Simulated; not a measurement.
Reactions of `O[SiH]([SiH3])Cl`.

Isolated molecules relaxed with PBE0-D4/def2-TZVP; ΔE leaves out vibrations. CCSD(T)/CBS is the MP2 limit (def2-TZVPP, def2-QZVPP) plus CCSD(T) − MP2 in def2-TZVPP, frozen cores. This one scheme is used for every species, atoms too. Functionals use def2-TZVPP. B3LYP here is the variant with VWN-RPA as its local correlation; programs differ in this. No spin–orbit coupling; open shells (•) take unrestricted orbitals. Spin–orbit coupling would lower the free atoms: a little for F. Bonds to Ga, Ge are less sure, by a few kJ/mol each and by 10 to 20 or more in all where they break to atoms, as the def2 sets lack core-valence functions. Scalar relativity is left out up to krypton. One conformer a species, not always the lowest. Close contacts that the SMILES don't draw, and that count in the energies: Cl···B 2.33 Å in `B[Si](O)([SiH3])Cl`.

```
                                                                                          reaction  PBE-D4 (kcal/mol)  ωB97X-V (kcal/mol)  B3LYP-D4 (kcal/mol)  CCSD(T)/CBS(def2) (kcal/mol)
                                `O[SiH]([SiH3])Cl` + `FC1=CCC1` → `O[Si](F)([SiH3])Cl` + `C1=CCC1`              -46.2               -49.1                -49.8                         -52.2
                     `O[SiH]([SiH3])Cl` + `[BH2][GaH][CH3]` → `B[Si](O)([SiH3])Cl` + `[CH3][GaH2]`               -0.7                 3.9                  3.4                           5.0
                                                `O[SiH]([SiH3])Cl` + F• → `O[Si]([SiH3])Cl`• + H–F              -54.5               -43.9                -47.2                         -47.5
                                 `O[SiH]([SiH3])Cl` + `CO[Si]OC` → `CO[SiH]([SiH3])Cl` + `CO[Si]O`               -3.2                -3.9                 -3.0                          -4.0
                           `O[SiH]([SiH3])Cl` + `O=CBO[SiH3]` → `O[SiH]([SiH3])O[SiH3]` + `O=CBCl`               10.0                10.4                  9.7                          10.0
                              `O[SiH]([SiH3])Cl` + `CC(C)CCCl` → `O[Si]([SiH3])(Cl)Cl` + `CCC(C)C`              -38.6               -38.6                -39.2                         -39.2
                           `O[SiH]([SiH3])Cl` + `N[SiH](O)Cl` → `O[Si@@H](Cl)N[Si@@H](O)Cl` + SiH₄              -16.6               -20.5                -20.9                         -21.0
`O[SiH]([SiH3])Cl` + `[OH][GeH2][NH][SiH](O)Cl` → `O[Si@@H](Cl)N[Si@@H](O)Cl` + `[OH][GeH2][SiH3]`              -13.5               -13.7                -14.7                         -14.1
```

Largest T1 diagnostic: 0.016, for `O=CBCl`.

Wall-clock times of runs on species here (2 to 17 atoms): PBE-D4/def2-TZVPP single point (23 runs), 0.2 to 20 s each on 2 to 4 threads, plus one NVIDIA H100 GPU for 4 of the runs; wB97X-V/def2-TZVPP single point (23 runs), 0.4 to 19 s each on 2 to 4 threads, plus one NVIDIA H100 GPU for 4 of the runs; MP2/def2-QZVPP single point (20 runs), 5 to 51 s each on 2 to 4 threads, plus one NVIDIA H100 GPU for 5 of the runs; PBE0-D4/def2-TZVP vibrational analysis (18 runs), 1.2 s to 5 min each on 2 to 4 threads, plus one NVIDIA H100 GPU for one of the runs. They ran on various AMD EPYC, Arm Neoverse and Intel Xeon processors (where recorded). Some hosts and some GPUs were shared with other jobs. The program was a development build.
